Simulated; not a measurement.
trans-[Co(NH3)2(acac)2]+ (C₁₀H₂₀CoN₂O₄⁺), relaxed as a quintet with UKS r2SCAN-D4/def2-SVP, starting from the r2SCAN-D4/def2-SVP geometry of the charge +1 singlet. Force threshold 0.03 eV/Å.

The name describes the singlet; other states may take another shape. At r2SCAN-D4/def2-SVP a singlet of charge 1 lies 1.06 eV below the quintet, each at its own geometry.

Start:

Cartesian coordinates in Å:
```
Co 0.0008 0.0002 0.0001
N -1.8466 -0.3296 -0.5181
H -1.9162 -0.7691 -1.4412
H -2.3668 0.5517 -0.5505
H -2.2961 -0.9507 0.1603
N 1.8483 0.3291 0.5186
H 1.9176 0.7755 1.4383
H 2.3012 0.9437 -0.1634
H 2.3652 -0.5537 0.5583
O -0.3406 -0.7355 1.7008
C -0.5052 -0.0590 2.7758
C -0.6361 -0.8826 4.0228
C -0.5770 1.3450 2.8371
C -0.5992 2.1722 1.6989
C -0.8299 3.6482 1.8354
O -0.4465 1.7622 0.4952
H -0.7914 -0.2663 4.9169
H -1.4775 -1.5849 3.9092
H 0.2685 -1.4992 4.1508
H -0.7150 1.8106 3.8138
H -0.9647 3.9558 2.8796
H -1.7190 3.9336 1.2506
H 0.0203 4.1939 1.3951
O 0.3427 0.7359 -1.7004
C 0.5042 0.0593 -2.7759
C 0.6380 0.8831 -4.0224
C 0.5725 -1.3449 -2.8376
C 0.5987 -2.1719 -1.6992
C 0.8263 -3.6483 -1.8364
O 0.4484 -1.7617 -0.4951
H 0.7634 0.2658 -4.9203
H -0.2497 1.5260 -4.1341
H 1.5015 1.5598 -3.9199
H 0.7077 -1.8107 -3.8146
H 0.9512 -3.9570 -2.8815
H -0.0200 -4.1927 -1.3873
H 1.7209 -3.9338 -1.2599
```

| step | energy (eV) | largest force component (eV/Å) | SCF passes |
| --- | --- | --- | --- |
| 1 | -59456.7707 | 2.076 | 35 |
| 2 | -59457.4674 | 0.867 | 37 |
| 3 | -59457.6183 | 0.208 | 39 |
| 4 | -59457.6231 | 0.123 | 34 |
| 5 | -59457.6240 | 0.065 | 33 |
| 6 | -59457.6251 | 0.025 | 38 |

Force components are those of the run's own axes.

End:

Cartesian coordinates in Å:
```
Co 0.000 0.000 0.000
N -2.037 -0.360 -0.564
H -2.119 -0.803 -1.482
H -2.570 0.512 -0.605
H -2.504 -0.974 0.106
N 2.040 0.359 0.564
H 2.124 0.805 1.481
H 2.508 0.970 -0.108
H 2.572 -0.513 0.607
O -0.364 -0.640 1.817
C -0.547 -0.001 2.907
C -0.659 -0.831 4.151
C -0.651 1.406 2.970
C -0.641 2.236 1.828
C -0.854 3.714 1.957
O -0.467 1.792 0.643
H -0.803 -0.224 5.053
H -1.502 -1.532 4.043
H 0.246 -1.448 4.261
H -0.808 1.870 3.945
H -0.980 4.034 2.998
H -1.743 4.004 1.375
H -0.001 4.247 1.506
O 0.366 0.640 -1.816
C 0.544 0.001 -2.907
C 0.661 0.831 -4.150
C 0.646 -1.406 -2.970
C 0.639 -2.236 -1.828
C 0.850 -3.714 -1.957
O 0.469 -1.792 -0.643
H 0.781 0.223 -5.055
H -0.231 1.470 -4.248
H 1.521 1.512 -4.051
H 0.800 -1.870 -3.945
H 0.968 -4.035 -2.999
H 0.001 -4.246 -1.500
H 1.744 -4.004 -1.382
```

By distances, no bond broke or formed. The bond that changes most is Co1–N6, from 1.95 to 2.15 Å (atoms count from 1).

No frequencies were taken in this run, so the end may be a saddle point.

Hardware: 2 threads of AMD EPYC 7R13 on a shared host and a share (18 GiB) of an NVIDIA H100 80GB HBM3. Wall time 43 s, peak host memory 1.1 GiB.
